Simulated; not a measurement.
## Molecular dynamics of C₂H₁₀AlBSi₂

Input:

```yaml
crystal:
  periodic: [false, false, false]
  atoms:
    - { symbol: B, position_ang: [1.744313, -1.824078, 0.275055] }
    - { symbol: C, position_ang: [0.475633, -0.984865, 0.519501] }
    - { symbol: C, position_ang: [-0.083832, -1.062338, 1.76838] }
    - { symbol: Si, position_ang: [-0.178648, 0.180001, -0.818125] }
    - { symbol: Al, position_ang: [1.338275, 1.86136, -1.245946] }
    - { symbol: Si, position_ang: [-2.253003, 0.889484, -0.26782] }
    - { symbol: H, position_ang: [2.418025, -1.652262, -0.680757] }
    - { symbol: H, position_ang: [2.073248, -2.652324, 1.050879] }
    - { symbol: H, position_ang: [0.332275, -1.72144, 2.554851] }
    - { symbol: H, position_ang: [-0.965214, -0.465148, 2.086245] }
    - { symbol: H, position_ang: [-0.337758, -0.661444, -2.00391] }
    - { symbol: H, position_ang: [2.340597, 2.283935, -0.189138] }
    - { symbol: H, position_ang: [1.315008, 2.57796, -2.58267] }
    - { symbol: H, position_ang: [-3.151388, -0.209565, 0.06109] }
    - { symbol: H, position_ang: [-2.857537, 1.633295, -1.365443] }
    - { symbol: H, position_ang: [-2.232694, 1.784928, 0.881909] }
basis:
  gaussian: { orbitals: STO-3G }
hamiltonian:
  xc: pbe
  dispersion: d4
md:
  timestep: 0.5
  n_steps: 482
  ensemble: nvt_nose_hoover
  temperature: 500.0
  initial_velocities: maxwell_boltzmann
  seed: 888499
scf:
  lower_state_search: "off"
```

Run as:

```bash
$ dft run input.yaml --threads 1 --pin off --max-ram 2048MiB --backend cpu --events-out ev --progress --plain --runs-dir out
```

It starts from a partly relaxed structure (largest force component 0.10 eV/Å).

Output, in part (step lines, the closing report, with atoms numbered from 0):

```
md step     0: t =     0.00 fs  T =   500.0 K  F+E_penalty+E_count = -24951.24388696 eV  E_kin = 0.904820 eV  conserved = -24950.33906697 eV  (13 SCF iters)
[... lines left out ...]
Total energy: -24950.37616285 eV, -916.9094120122 hartree
Atom 0 at     1.885591    -1.541738     0.387141 Å, force    -0.494966    -1.857480     0.723212 eV/Å
Atom 1 at     0.427020    -1.030783     0.463787 Å, force     2.278274     0.514255    -1.570719 eV/Å
Atom 2 at    -0.174451    -1.242445     1.623394 Å, force    -0.576952    -1.147785     2.917941 eV/Å
Atom 3 at    -0.220556     0.195946    -0.829362 Å, force    -0.038505    -0.300593    -0.025797 eV/Å
Atom 4 at     1.362807     1.812356    -1.261541 Å, force     0.126898    -1.534771     1.180669 eV/Å
Atom 5 at    -2.221818     0.933125    -0.208629 Å, force    -1.240553     0.693442     0.287256 eV/Å
Atom 6 at     2.468615    -1.364490    -0.595547 Å, force     0.852594     0.395376    -0.477923 eV/Å
Atom 7 at     2.374044    -2.258962     1.268570 Å, force    -0.532232     1.061054    -0.953582 eV/Å
Atom 8 at     0.088663    -1.946120     2.463101 Å, force     0.580915     0.296724    -0.829319 eV/Å
Atom 9 at    -1.035250    -0.685153     1.906669 Å, force    -1.949852     0.829679     0.347907 eV/Å
Atom 10 at    -0.690550    -0.702198    -1.907072 Å, force     0.522395     0.336004     0.019172 eV/Å
Atom 11 at     2.246040     2.057886    -0.025004 Å, force    -0.189522     0.492697    -0.619444 eV/Å
Atom 12 at     1.573876     2.022846    -2.701802 Å, force     0.389043     0.803774    -0.831443 eV/Å
Atom 13 at    -2.844443    -0.019559     0.697827 Å, force    -0.110527    -0.012281     0.023625 eV/Å
Atom 14 at    -2.996721     0.856380    -1.457402 Å, force    -0.061004     0.304533     0.418956 eV/Å
Atom 15 at    -2.463654     2.274222     0.434486 Å, force     0.443994    -0.874628    -0.610511 eV/Å
Dipole moment:     0.055123     0.542229    -0.044010 e Å
```

The steps, from the saved trajectory:

```csv
time (fs),T (K),potential energy less start (eV),conserved less start (meV/atom)
0,500,0.000,0.00
8,183,0.578,0.24
16,242,0.474,0.20
24,237,0.490,0.21
32,295,0.394,0.12
40,224,0.535,0.14
48,277,0.455,0.19
56,200,0.613,0.16
64,250,0.542,0.17
72,274,0.523,0.16
80,291,0.527,0.28
88,303,0.532,0.16
96,375,0.435,0.16
104,407,0.412,0.16
112,266,0.701,0.24
120,349,0.572,0.24
128,433,0.450,0.21
136,308,0.696,0.19
144,389,0.571,0.22
152,304,0.745,0.30
160,284,0.798,0.22
168,332,0.729,0.29
176,407,0.612,0.15
184,350,0.736,0.22
192,291,0.863,0.31
200,367,0.749,0.27
208,374,0.760,0.28
216,404,0.730,0.26
224,520,0.548,0.26
232,438,0.731,0.30
240,348,0.917,0.29
```

All steps were run. The conserved energy stayed within 0.39 meV per atom of its start (net change 0.31 meV per atom), so the integration is sound. The mean temperature of the second half is 25 % below the set value. A run of 0.24 ps of so small a system gives no equilibrium averages. Limits of this set-up: minimal basis.

The same pairs are bonded in the first frame and the last. Pairs count as bonded within 1.25 times the sum of covalent radii (0.12 Å more for H–H).

Last frame:

```xyz
16
Properties=species:S:1:pos:R:3
B 1.886 -1.542 0.387
C 0.427 -1.031 0.464
C -0.174 -1.242 1.623
Si -0.221 0.196 -0.829
Al 1.363 1.812 -1.262
Si -2.222 0.933 -0.209
H 2.469 -1.365 -0.596
H 2.374 -2.259 1.269
H 0.089 -1.946 2.463
H -1.035 -0.685 1.907
H -0.691 -0.702 -1.907
H 2.246 2.058 -0.025
H 1.574 2.023 -2.702
H -2.844 -0.020 0.698
H -2.997 0.856 -1.457
H -2.464 2.274 0.434
```

Time of the run: 25 min on 1 thread of Arm Neoverse V1, with other jobs on the host, peak memory 0.094 GiB.
